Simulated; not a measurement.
Reactions of CH6GeSe, SMILES `C[Se][GeH3]`.

Gas-phase electronic energies from the program, PBE0-D4/def2-TZVP geometries. CCSD(T)/CBS adds triple-zeta CCSD(T) − MP2 to the extrapolated MP2 energy (def2 sets, frozen cores). This one scheme is used for every species, atoms too. DFT in def2-TZVPP. Open shells (•) are unrestricted, without spin–orbit coupling. Spin–orbit coupling would lower the free atoms: a little for C; clearly for Ge, Se. def2 core potentials past Kr. Bonds to Ge, In, Se are less sure, by a few kJ/mol each and by 10 to 20 or more in all where they break to atoms, as the def2 sets lack core-valence functions. Scalar relativity is left out up to krypton. One conformer a species, not always the lowest.

```csv
reaction,CCSD(T)/CBS(def2) (kJ/mol)
`C[Se][GeH3]` + `CN[SiH3]` → `C[N]([SiH3])[GeH3]` + `C[SeH]`,?
`C[Se][GeH3]` + PH₃ → `C[Se]P` + GeH₄,?
`C[Se][GeH3]` + `[NH2][InH][OH]` → `C[NH][InH][OH]` + `[GeH3][SeH]`,39
`C[Se][GeH3]` + `C#CO` → `OC#[C][GeH3]` + `C[SeH]`,34
`C[Se][GeH3]` + GeH₄ → `[GeH3][Se][GeH3]` + CH₄,-117
`C[Se][GeH3]` + H₂ → `C[SeH]` + GeH₄,38
`C[Se][GeH3]` → `[CH3]`• + `[GeH3][Se]`•,299
`C[Se][GeH3]` + `C=O` → `O=C[Se][GeH3]` + CH₄,-65
`C[Se][GeH3]` + `C=O` → `O=[CH][GeH3]` + `C[SeH]`,82
`C[Se][GeH3]` → C• + Ge• + 6 H• + Se•,?
```

Question: Fill in the missing values. (Best estimate.)

Answer: The calculation gave: `C[Se][GeH3]` + `CN[SiH3]` → `C[N]([SiH3])[GeH3]` + `C[SeH]`: +46.6 kJ/mol; `C[Se][GeH3]` + PH₃ → `C[Se]P` + GeH₄: +35.3 kJ/mol; `C[Se][GeH3]` → C• + Ge• + 6 H• + Se•: +2748.4 kJ/mol.

Largest T1 diagnostic: 0.016, for `[NH2][InH][OH]`.

Wall times of runs on species here (2 to 13 atoms): PBE0-D4/def2-TZVPP single point (20 runs), 0.05 to 20 s each; PBE0-D4/def2-TZVP vibrational analysis (17 runs), 0.15 s to 9.5 min each. They ran on 2 to 4 threads of various AMD EPYC, Arm Neoverse and Intel Xeon processors (where recorded). Some hosts were shared, so the times are rough. The program was a development build.
